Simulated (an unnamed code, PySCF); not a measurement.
The unnamed-code input:
Unnamed-code input:
```yaml
crystal:
  periodic: [false, false, false]
  atoms:
    - {symbol: C, position_ang: [-2.10139081, -0.41470336, 0.07274637]}
    - {symbol: Se, position_ang: [-0.57385722, 0.81486359, -0.08153348]}
    - {symbol: Se, position_ang: [1.15377008, -0.68584014, 0.05986510]}
    - {symbol: H, position_ang: [-2.03402673, -0.93766532, 1.02503713]}
    - {symbol: H, position_ang: [-3.01751918, 0.17020105, 0.02080586]}
    - {symbol: H, position_ang: [-2.05714656, -1.13111290, -0.74559625]}
basis:
  gaussian:
    orbitals: cc-pVDZ
hamiltonian:
  xc: cam_b3lyp
total_charge: -1
accuracy: high
```

### Question
Give the equivalent PySCF input.

### Answer
One answer among several that fit: 
```python
from pyscf import gto, scf, dft

mol = gto.M(
    atom='''
C    -2.10139081   -0.41470336    0.07274637
Se   -0.57385722    0.81486359   -0.08153348
Se    1.15377008   -0.68584014    0.05986510
H    -2.03402673   -0.93766532    1.02503713
H    -3.01751918    0.17020105    0.02080586
H    -2.05714656   -1.13111290   -0.74559625
''',
    basis='cc-pvdz',
    charge=-1,
    verbose=4,
)

mf = dft.RKS(mol)
mf.xc = 'camb3lyp'
mf.grids.atom_grid = (99, 590)
mf.grids.prune = None
mf.kernel()
```

Both were run: the unnamed code gave -4843.230859 Eh and PySCF -4843.230859 Eh, 0.000 mEh apart.
